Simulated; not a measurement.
Geometry optimisation of `[CH3][Ge]([CH3])([CH3])[Ge]([CH3])([CH3])[Ge]([CH3])([CH3])[CH3]`.

```yaml
crystal:
  periodic: [false, false, false]
  atoms:
    - {symbol: C, position_ang: [1.950890, -0.830240, 1.994100]}
    - {symbol: Ge, position_ang: [2.057510, -0.127770, 0.135390]}
    - {symbol: C, position_ang: [2.495290, -1.661200, -1.054150]}
    - {symbol: C, position_ang: [3.576880, 1.156850, 0.067200]}
    - {symbol: Ge, position_ang: [-0.080150, 0.907700, -0.499950]}
    - {symbol: C, position_ang: [-0.221330, 2.722720, 0.313730]}
    - {symbol: C, position_ang: [-0.131170, 1.199190, -2.472180]}
    - {symbol: Ge, position_ang: [-2.003150, -0.461950, 0.188040]}
    - {symbol: C, position_ang: [-1.663550, -2.377690, -0.230430]}
    - {symbol: C, position_ang: [-3.686220, 0.064710, -0.736280]}
    - {symbol: C, position_ang: [-2.316010, -0.330800, 2.148420]}
    - {symbol: H, position_ang: [2.904640, -1.253220, 2.297110]}
    - {symbol: H, position_ang: [1.195340, -1.607140, 2.070730]}
    - {symbol: H, position_ang: [1.692690, -0.039980, 2.693450]}
    - {symbol: H, position_ang: [1.709070, -2.409890, -1.019230]}
    - {symbol: H, position_ang: [2.608670, -1.334820, -2.083870]}
    - {symbol: H, position_ang: [3.425260, -2.127010, -0.739870]}
    - {symbol: H, position_ang: [3.700700, 1.561530, -0.932680]}
    - {symbol: H, position_ang: [3.419050, 1.985910, 0.750330]}
    - {symbol: H, position_ang: [4.499640, 0.656520, 0.346330]}
    - {symbol: H, position_ang: [-0.177050, 2.667770, 1.397540]}
    - {symbol: H, position_ang: [0.591760, 3.355510, -0.031140]}
    - {symbol: H, position_ang: [-1.161420, 3.191600, 0.036100]}
    - {symbol: H, position_ang: [-0.074970, 0.254360, -3.005070]}
    - {symbol: H, position_ang: [0.706490, 1.817910, -2.782680]}
    - {symbol: H, position_ang: [-1.051880, 1.699100, -2.760380]}
    - {symbol: H, position_ang: [-0.803910, -2.745730, 0.323030]}
    - {symbol: H, position_ang: [-2.524900, -2.984420, 0.034870]}
    - {symbol: H, position_ang: [-1.467420, -2.513300, -1.290390]}
    - {symbol: H, position_ang: [-3.940810, 1.099110, -0.525190]}
    - {symbol: H, position_ang: [-4.507070, -0.563080, -0.401500]}
    - {symbol: H, position_ang: [-3.588710, -0.048490, -1.811680]}
    - {symbol: H, position_ang: [-1.439360, -0.653810, 2.702160]}
    - {symbol: H, position_ang: [-3.152100, -0.960740, 2.439070]}
    - {symbol: H, position_ang: [-2.542700, 0.690790, 2.439070]}
basis:
  gaussian: {orbitals: def2-SVP}
hamiltonian: {xc: r2scan, dispersion: d4}
scf: {lower_state_search: "off"}
output: {orbitals: {seedname: orbitals}}
relax: {f_tol: 0.03, max_steps: 70}
```

```sh
$ dft run in.yaml --threads 4 --pin off --events-out ev --progress --plain --max-ram 6963MiB
```

It prints (some lines left out):

```
Functional definition: r2SCAN
mean field -178211.48322743 eV, -6549.1512125263 hartree, gradient 3.3e-6 eV, S^2 0.000000; 0 other end points of the search recorded, 0 dependent functions left out
relax step   1: F+E_penalty+E_count = -178211.78788519 eV  Δ(F+E_penalty+E_count) = +0.000e0 eV  max|allowed force component| = 7.813e-1 eV/Å  Δτ_max = 0.0000 Å  (20 SCF iters, accepted)
mean field -178211.60584448 eV, -6549.1557186197 hartree, gradient 2.1e-6 eV, S^2 0.000000; 0 other end points of the search recorded, 0 dependent functions left out
relax step   2: F+E_penalty+E_count = -178211.91645322 eV  Δ(F+E_penalty+E_count) = -1.286e-1 eV  max|allowed force component| = 2.795e-1 eV/Å  Δτ_max = 0.0940 Å  (18 SCF iters, accepted)
mean field -178211.61771417 eV, -6549.1561548228 hartree, gradient 1.6e-6 eV, S^2 0.000000; 0 other end points of the search recorded, 0 dependent functions left out
relax step   3: F+E_penalty+E_count = -178211.92856066 eV  Δ(F+E_penalty+E_count) = -1.211e-2 eV  max|allowed force component| = 9.240e-2 eV/Å  Δτ_max = 0.0333 Å  (19 SCF iters, accepted)
mean field -178211.61970096 eV, -6549.1562278357 hartree, gradient 1.6e-6 eV, S^2 0.000000; 0 other end points of the search recorded, 0 dependent functions left out
relax step   4: F+E_penalty+E_count = -178211.93054765 eV  Δ(F+E_penalty+E_count) = -1.987e-3 eV  max|allowed force component| = 1.669e-2 eV/Å  Δτ_max = 0.0142 Å  (19 SCF iters, accepted)
Total energy: -178211.93056513 eV, -6549.1676518833 hartree
Atom 0 at     1.903889    -0.824418     1.986044 Å, force     0.004953    -0.003956     0.004644 eV/Å
Atom 1 at     2.015929    -0.135361     0.147084 Å, force    -0.016690     0.008316    -0.001827 eV/Å
Atom 2 at     2.428728    -1.639427    -1.050048 Å, force     0.004152    -0.004267    -0.002452 eV/Å
Atom 3 at     3.503698     1.149294     0.062986 Å, force     0.006406     0.001747    -0.000382 eV/Å
Atom 4 at    -0.081357     0.908114    -0.499684 Å, force     0.001085    -0.010929     0.005993 eV/Å
Atom 5 at    -0.225291     2.691928     0.335101 Å, force    -0.001450     0.007856    -0.000647 eV/Å
Atom 6 at    -0.121031     1.165524    -2.457154 Å, force     0.000829     0.004941    -0.006387 eV/Å
Atom 7 at    -1.961359    -0.470583     0.186145 Å, force     0.014811     0.007888    -0.007200 eV/Å
Atom 8 at    -1.619139    -2.361336    -0.234627 Å, force    -0.003694    -0.006401     0.001014 eV/Å
Atom 9 at    -3.613044     0.073319    -0.734183 Å, force    -0.006684     0.000893    -0.000706 eV/Å
Atom 10 at    -2.252498    -0.313864     2.124299 Å, force    -0.003682    -0.000635     0.005052 eV/Å
Atom 11 at     2.867612    -1.265414     2.288629 Å, force    -0.001593     0.000084     0.001136 eV/Å
Atom 12 at     1.130078    -1.604012     2.066417 Å, force     0.000010     0.000605    -0.002132 eV/Å
Atom 13 at     1.655561    -0.020593     2.696806 Å, force     0.000489     0.000094    -0.004008 eV/Å
Atom 14 at     1.628327    -2.395178    -1.025398 Å, force    -0.000481     0.002733     0.001401 eV/Å
Atom 15 at     2.542780    -1.294202    -2.089542 Å, force    -0.001188     0.002339     0.003732 eV/Å
Atom 16 at     3.370212    -2.123564    -0.743270 Å, force    -0.001921    -0.000009    -0.001222 eV/Å
Atom 17 at     3.624226     1.548974    -0.956016 Å, force    -0.003862    -0.002863     0.001818 eV/Å
Atom 18 at     3.332039     1.995652     0.746175 Å, force    -0.003047    -0.003769    -0.001430 eV/Å
Atom 19 at     4.446742     0.658021     0.353524 Å, force    -0.001924     0.000068    -0.000222 eV/Å
Atom 20 at    -0.199546     2.617798     1.433176 Å, force    -0.000086    -0.002843    -0.002268 eV/Å
Atom 21 at     0.609499     3.334315     0.012477 Å, force    -0.002351    -0.001789     0.000481 eV/Å
Atom 22 at    -1.168858     3.180469     0.044236 Å, force     0.000993    -0.000559    -0.000142 eV/Å
Atom 23 at    -0.052359     0.201448    -2.984185 Å, force     0.000211     0.000322     0.003623 eV/Å
Atom 24 at     0.721284     1.797002    -2.781714 Å, force    -0.000933    -0.000406     0.000607 eV/Å
Atom 25 at    -1.058495     1.658713    -2.759702 Å, force     0.002486    -0.000846     0.001012 eV/Å
Atom 26 at    -0.741625    -2.733510     0.317154 Å, force    -0.000289     0.002089     0.000746 eV/Å
Atom 27 at    -2.487864    -2.978862     0.046020 Å, force     0.001542    -0.000914    -0.000839 eV/Å
Atom 28 at    -1.431624    -2.500919    -1.310891 Å, force    -0.000842     0.003359     0.002256 eV/Å
Atom 29 at    -3.862998     1.122392    -0.511410 Å, force     0.004351    -0.002776     0.001065 eV/Å
Atom 30 at    -4.455613    -0.557851    -0.407403 Å, force     0.001814     0.000379     0.000056 eV/Å
Atom 31 at    -3.508204    -0.030846    -1.825374 Å, force     0.003465    -0.000433     0.003739 eV/Å
Atom 32 at    -1.356932    -0.624395     2.684591 Å, force     0.000268     0.000367    -0.002819 eV/Å
Atom 33 at    -3.094061    -0.953565     2.436452 Å, force     0.001811     0.001127     0.000420 eV/Å
Atom 34 at    -2.488707     0.724939     2.403284 Å, force     0.001042    -0.001813    -0.004114 eV/Å
Dipole moment:    -0.000665     0.008508    -0.004694 e Å
Checks for a lower state left out: stability, starts, cluster_reference, orbital_swaps, neighbouring_geometries, increment
```

It took 58 s on 4 threads of Arm Neoverse V1 on a shared host, peak host memory 0.89 GiB.
